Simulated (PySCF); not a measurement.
Someone meant to run PBE0/def2-SVP (PySCF) on H$_{5}$AsSi, charge +1, doublet, geometry from GFN2-xTB (a state made from the parent by changing its charge; the spin is typed, not shown lowest).

PySCF was given this input:
```python
from pyscf import gto, scf, dft

mol = gto.M(
    atom='''
Si   -1.70578597    0.09693792    0.27171974
As    0.82303552   -0.03022334   -0.18686976
H    -2.20519322   -0.78724594   -0.78498985
H    -1.91606100    1.53897246    0.11241023
H    -1.71599357   -0.43098508    1.64437696
H     1.17568006   -1.36070560    0.39024618
H     1.38239940    0.68020367    1.00058207
''',
    basis='def2-svp',
    charge=1,
    spin=1,
    verbose=4,
)

mf = dft.UKS(mol)
mf = mf.define_xc_('0.25*HF + 0.75*PBE, PBE', xctype='GGA')
mf.kernel()
```

It wrote (shortened):

```
PySCF version 2.14.0

[INPUT] verbose = 4
[INPUT] num. atoms = 7
[INPUT] num. electrons = 51
[INPUT] charge = 1
[INPUT] spin (= nelec alpha-beta = 2S) = 1
[INPUT] symmetry False subgroup None
[INPUT] Mole.unit = angstrom
[INPUT] Symbol           X                Y                Z      unit          X                Y                Z       unit  Magmom
[INPUT]  1 Si    -1.705785970000   0.096937920000   0.271719740000 AA   -3.223468310426   0.183186119885   0.513475891238 Bohr   0.0
[INPUT]  2 As     0.823035520000  -0.030223340000  -0.186869760000 AA    1.555311723589  -0.057113835170  -0.353132667363 Bohr   0.0
[INPUT]  3 H     -2.205193220000  -0.787245940000  -0.784989850000 AA   -4.167211237548  -1.487679219276  -1.483415827063 Bohr   0.0
[INPUT]  4 H     -1.916061000000   1.538972460000   0.112410230000 AA   -3.620830527960   2.908236462648   0.212424548299 Bohr   0.0
[INPUT]  5 H     -1.715993570000  -0.430985080000   1.644376960000 AA   -3.242757878815  -0.814443764974   3.107422099945 Bohr   0.0
[INPUT]  6 H      1.175680060000  -1.360705600000   0.390246180000 AA    2.221713323512  -2.571360920162   0.737458401358 Bohr   0.0
[INPUT]  7 H      1.382399400000   0.680203670000   1.000582070000 AA    2.612356260763   1.285398645224   1.890826077450 Bohr   0.0

nuclear repulsion = 156.424575371839
number of shells = 35
number of NR pGTOs = 145
number of NR cGTOs = 75
basis = def2-svp
ecp = {}

******** <class 'pyscf.dft.uks.UKS'> ********
method = UKS
initial guess = minao
damping factor = 0
level_shift factor = 0
DIIS = <class 'pyscf.scf.diis.CDIIS'>
diis_start_cycle = 1
diis_space = 8
diis_damp = 0
SCF conv_tol = 1e-09
SCF conv_tol_grad = None
SCF max_cycles = 50
direct_scf = True
direct_scf_tol = 1e-13
number electrons alpha = 26  beta = 25
XC library pyscf.dft.libxc version 7.1.2
    S. Lehtola, C. Steigemann, M. J. T. Oliveira, and M. A. L. Marques,  SoftwareX 7, 1–5 (2018)
XC functionals = LDA,VWN
    P. A. M. Dirac,  Math. Proc. Cambridge Philos. Soc. 26, 376 (1930)
    F. Bloch,  Z. Phys. 57, 545 (1929)
    S. H. Vosko, L. Wilk, and M. Nusair,  Can. J. Phys. 58, 1200 (1980)
radial grids:
    Treutler-Ahlrichs [JCP 102, 346 (1995); DOI:10.1063/1.469408] (M4) radial grids

becke partition: Becke, JCP 88, 2547 (1988); DOI:10.1063/1.454033
pruning grids: <function nwchem_prune>
grids dens level: 3
symmetrized grids: False
atomic radii adjust function: <function treutler_atomic_radii_adjust>
small_rho_cutoff = 0
Set gradient conv threshold to 3.16228e-05
tot grids = 88648
init E= -2500.79589029067

cycle= 1 E= -2501.34899556416  delta_E= -0.553  |g|= 1.08  |ddm|= 1.93
cycle= 2 E= -2501.20088344389  delta_E= 0.148  |g|= 1.25  |ddm|= 1.59
cycle= 3 E= -2501.52117142951  delta_E= -0.32  |g|= 0.16  |ddm|= 1.13
cycle= 4 E= -2501.54282288243  delta_E= -0.0217  |g|= 0.0406  |ddm|= 0.344
cycle= 5 E= -2501.5442354215  delta_E= -0.00141  |g|= 0.0174  |ddm|= 0.0963
cycle= 6 E= -2501.54449429927  delta_E= -0.000259  |g|= 0.00236  |ddm|= 0.0296
cycle= 7 E= -2501.54449869192  delta_E= -4.39e-06  |g|= 0.000736  |ddm|= 0.00415
cycle= 8 E= -2501.54449913767  delta_E= -4.46e-07  |g|= 0.000198  |ddm|= 0.00152
cycle= 9 E= -2501.54449917542  delta_E= -3.78e-08  |g|= 4.08e-05  |ddm|= 0.000383
cycle= 10 E= -2501.54449917692  delta_E= -1.5e-09  |g|= 7.86e-06  |ddm|= 8.51e-05
cycle= 11 E= -2501.54449917697  delta_E= -5.37e-11  |g|= 1.83e-06  |ddm|= 1.9e-05
Extra cycle  E= -2501.54449917697  delta_E=    0  |g|= 1.86e-06  |ddm|= 6.18e-06
converged SCF energy = -2501.54449917697  <S^2> = 0.750946  2S+1 = 2.0009458
```

Problem. Diagnose this run.

Solution. The hybrid was given through define_xc_ with an HF term. The run ends without an error, but the exact-exchange term is dropped: -2501.54450 Eh against -2527.25812 Eh for the correct input. Mend: mf.xc = 'pbe0'.
```diff
 mf = dft.UKS(mol)
-mf = mf.define_xc_('0.25*HF + 0.75*PBE, PBE', xctype='GGA')
+mf.xc = 'pbe0'
 mf.kernel()
```
